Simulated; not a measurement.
Trend from Tl3+ to U3+: ionisation energy by Delta-SCF between NIST ground configurations, and size. All-electron calculation, Dirac Kohn-Sham, PBE, spin-unpolarised, spherical densities, point nucleus; open shells are shared between the two j in proportion to 2j + 1. Program: a radial shooting solver on a logarithmic mesh with Libxc functionals.

species       configuration  IE (eV)  NIST (eV)       kind   -e(HOMO) (eV)  r at 0.001 e/bohr^3 (bohr)
Tl3+         [Xe] 4f14 5d10   51.776      51.14       exp.  43.380 (5d5/2)                        3.21
Pb3+     [Xe] 4f14 5d10 6s1   42.693     42.333       exp.  37.469 (6s1/2)                        3.39
Bi3+                   [Hg]   45.392       45.4       exp.  39.973 (6s1/2)                        3.46
Po3+               [Hg] 6p1   34.883         36     theory  29.012 (6p3/2)                        3.68
At3+               [Hg] 6p2   37.425     39.650  semi-emp.  31.168 (6p3/2)                        3.77
Rn3+               [Hg] 6p3   39.928         37     theory  33.269 (6p3/2)                        3.78
Fr3+               [Hg] 6p4   42.397         39     theory  35.323 (6p3/2)                        3.77
Ra3+               [Hg] 6p5   44.844         41     theory  37.339 (6p3/2)                        3.74
Ac3+                   [Rn]   47.277         45  semi-emp.  39.327 (6p3/2)                        3.70
Th3+               [Rn] 5f1   29.032      28.65       exp.  22.242 (5f7/2)                        3.68
Pa3+               [Rn] 5f2   30.774       30.9  semi-emp.  23.754 (5f7/2)                        3.65
U3+                [Rn] 5f3   32.390         37       exp.  25.138 (5f7/2)                        3.62

Reference values: NIST Atomic Spectra Database (exp. = measured, semi-emp. = semi-empirical, theory = theoretical value adopted there). Spin polarisation and multiplet splitting are left out, so open shells lie too high by an amount that depends on their filling. Sharing an open shell by 2j + 1 raises it above the true ground level by a part of the spin-orbit splitting, which enters the differences from NIST.

Beside tabulated values, note that spin-unpolarised runs miss the spin-polarisation part of the exchange energy of open shells.

Timing: 24 timed runs behind this took 0.13 to 0.17 s of wall time each (median 0.15 s), on one thread (processor not recorded).
